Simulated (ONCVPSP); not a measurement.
## neptunium (Np): variants of one ONCV potential

Base potential:

```
Element                 : neptunium
Generator               : ONCVPSP 4.0.1
Type                    : optimised norm-conserving Vanderbilt (ONCV)
Functional              : PBE
Relativity              : scalar-relativistic
Frozen core             : [Xe] 4f14 5d10
Valence charge          : 15
Reference configuration : 5f4 6s2 6p6 6d1 7s1.5 (charge +0.5)
Partial waves           : 6s+7s: rc 2.75 bohr, ncon 4, nbas 8, qcut 4.2 1/bohr, 2 projectors; 6p: rc 1.95 bohr, ncon 4, nbas 7, qcut 3.6 1/bohr, 2 projectors, debl 2.3 Ha; 6d: rc 2.95 bohr, ncon 4, nbas 8, qcut 2.9 1/bohr, 1 projector; 5f: rc 1.30 bohr, ncon 4, nbas 9, qcut 7.8 1/bohr, 2 projectors, debl 1.7 Ha
Local potential         : polynomial inside 1.15 bohr (lpopt 1, dvloc0 0 Ha)
Core correction         : Teter function fitted to the true core (icmod 2), fcfact 0.7
```

Cutoffs, loose and tight: the cutoffs (Ha) at which the residual kinetic energy of the hardest occupied pseudo-wave falls to 1 and 0.1 mHa per electron. They do not see the model core or the augmentation charge, which bear on the density cutoff. Test errors are all-electron minus pseudo excitation energies from the reference, over the configurations 5f4 6s2 6p6 6d1 7s2; 5f4 6s2 6p6 6d1 7s1; 5f4 6s2 6p6 6d1 7s0; 5f5 6s2 6p6 6d0 7s2. A dash means not determined; rows that change the core or the reference have their own tests.

A true bound ghost makes a file unfit for plane-wave use even where its test errors are small: the radial tests pick states by their node count and pass the ghost by.

| change | outcome | cutoff, loose | cutoff, tight | bound ghosts | GHOST(+) flags above zero | largest test error (meV) |
| --- | --- | --- | --- | --- | --- | --- |
| base | generated | 192 Ha | 219 Ha | s | p, d | -91 |
| local potential polynomial inside 1.15 bohr (lpopt 1, dvloc0 3.5 Ha) | generated | 192 Ha | 219 Ha | s | p, d | 4 of 4 tests not solved or not reliable |
| core correction Teter function fitted to the true core (icmod 2), fcfact 0.2 | generated | 192 Ha | 219 Ha | s | p, d | -88 |
| s: nproj 3 | generated | 192 Ha | 219 Ha | s | p, d | -88 |
| local potential polynomial inside 1.25 bohr (lpopt 5, dvloc0 6 Ha) | generated | 192 Ha | 219 Ha | s | p | -87 |

Q: What comes out with this change to the base: all radii but the core radius scaled by about 0.76 (s 2.10, p 1.48, d 2.26, f 1.00 bohr); local potential polynomial inside 0.88 bohr (lpopt 1, dvloc0 0 Ha)?

A: outcome: failed: oncvpsp: lschvkbb ERROR 4 3 100. Cause: the bound-state solver with the separable projectors failed.

Q: What comes out with this change to the base: s: qcut 3.8; p: qcut 3.3; d: qcut 2.6; f: qcut 7?

A: outcome: generated; cutoff, loose: 203 Ha; cutoff, tight: 255 Ha; bound ghosts: s; GHOST(+) flags above zero: p, d; largest test error (meV): -95.

Run times: 7 timed runs behind this (1 unconverged or failed) lasted 2.2 to 8.2 s of wall time each (median 7 s), on one thread (processor not recorded).
